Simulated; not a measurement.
All-electron atom: Th3+ in [Rn] 7p1 (not the ground configuration). Method: Dirac Kohn-Sham, PBEsol, spin-unpolarised, spherical densities, finite nucleus; open shells fill j = l - 1/2 first; Fermi nuclear charge, rms radius 5.7848 fm; computed with a radial shooting solver on a logarithmic mesh with Libxc functionals.

Unscreened Slater integrals over Kohn-Sham orbitals (eV). Large and small components are both included. Empty in this configuration: 7p3/2.

| integral | value |
|---|---|
| F0(7p1/2,7p1/2) | 6.4954 |
| F0(7p1/2,6p3/2) | 7.8668 |
| G2(7p1/2,6p3/2) | 0.67175 |
| F0(7p1/2,6p1/2) | 7.9903 |
| G0(7p1/2,6p1/2) | 0.42992 |
| F0(7p1/2,6s1/2) | 8.0937 |
| G1(7p1/2,6s1/2) | 0.68366 |
| F0(7p1/2,7p3/2) | 6.2063 |
| G2(7p1/2,7p3/2) | 3.3067 |
| F0(6p3/2,6p3/2) | 13.025 |
| F2(6p3/2,6p3/2) | 7.1719 |
| F0(6p3/2,6p1/2) | 13.689 |
| G2(6p3/2,6p1/2) | 7.1748 |
| F0(6p3/2,6s1/2) | 14.224 |
| G1(6p3/2,6s1/2) | 8.6031 |
| F0(6p3/2,7p3/2) | 7.3193 |
| F2(6p3/2,7p3/2) | 2.2402 |
| G0(6p3/2,7p3/2) | 0.40888 |
| G2(6p3/2,7p3/2) | 0.58897 |
| F0(6p1/2,6p1/2) | 14.525 |
| F0(6p1/2,6s1/2) | 15.215 |
| G1(6p1/2,6s1/2) | 10.471 |
| F0(6p1/2,7p3/2) | 7.4270 |
| G2(6p1/2,7p3/2) | 0.62478 |
| F0(6s1/2,6s1/2) | 16.051 |
| F0(6s1/2,7p3/2) | 7.5168 |
| G1(6s1/2,7p3/2) | 0.77240 |
| F0(7p3/2,7p3/2) | 5.9693 |
| F2(7p3/2,7p3/2) | 3.3256 |

The run behind this took 0.25 s of wall time on one thread (processor not recorded).
